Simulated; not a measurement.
Isomers of C$_{2}$H$_{7}$AlOSi, relaxed with PBE0-D4/def2-TZVP; electronic energies, one conformer each and not always the lowest. Functionals use def2-TZVPP; CBS adds triple-zeta CCSD(T) − MP2 to the MP2 limit of def2-TZVPP and def2-QZVPP.

Q: Order them by energy at frozen-core CCSD(T)/CBS, lowest first. (An estimate is asked.)
A. `O[SiH]1C[CH2][AlH]1`
B. `[CH3][Al]1[CH2]O[SiH2]1`
C. `O/C=[C](\[AlH2])[SiH3]`
D. `[CH2]1OC[SiH2][AlH]1`
E. `[SiH3][Al]1[CH2]C[O]1`
F. `[OH][Al]1[CH2][CH]1[SiH3]`
G. `[CH2]1O[SiH2][CH2][AlH]1`

A: G (0.0 kcal/mol), A (8.1 kcal/mol), E (9.4 kcal/mol), F (13.8 kcal/mol), B (18.2 kcal/mol), C (38.5 kcal/mol), D (50.2 kcal/mol).

Q: How do MP2/CBS(def2), B3LYP, B2PLYP, r2SCAN-D4 place them (kcal/mol, against `[CH2]1O[SiH2][CH2][AlH]1`)? (An estimate is asked.)

A: The calculation gave: 
| isomer | MP2/CBS(def2) | B3LYP | B2PLYP | r2SCAN-D4 |
| --- | --- | --- | --- | --- |
| `O[SiH]1C[CH2][AlH]1` | 8.3 | 9.1 | 9.3 | 9.2 |
| `O/C=[C](\[AlH2])[SiH3]` | 40.4 | 35.3 | 36.8 | 37.7 |
| `[SiH3][Al]1[CH2]C[O]1` | 11.5 | 7.2 | 8.4 | 8.4 |
| `[CH2]1OC[SiH2][AlH]1` | 54.1 | 48.2 | 50.2 | 48.6 |
| `[CH3][Al]1[CH2]O[SiH2]1` | 19.9 | 15.7 | 17.3 | 17.4 |
| `[OH][Al]1[CH2][CH]1[SiH3]` | 11.7 | 16.4 | 15.2 | 12.7 |

B3LYP here is the variant with VWN-RPA as its local correlation; programs differ in this.

Wall-clock times of runs on species here (12 atoms): PBE0-D4/def2-TZVPP single point (7 runs), 1.4 to 5.5 s each; PBE0-D4/def2-TZVP vibrational analysis (2 runs), 3.4 to 3.5 min each. They ran on 4 threads of various AMD EPYC, Arm Neoverse and Intel Xeon processors (where recorded). Some hosts were shared, and the program was a development build.
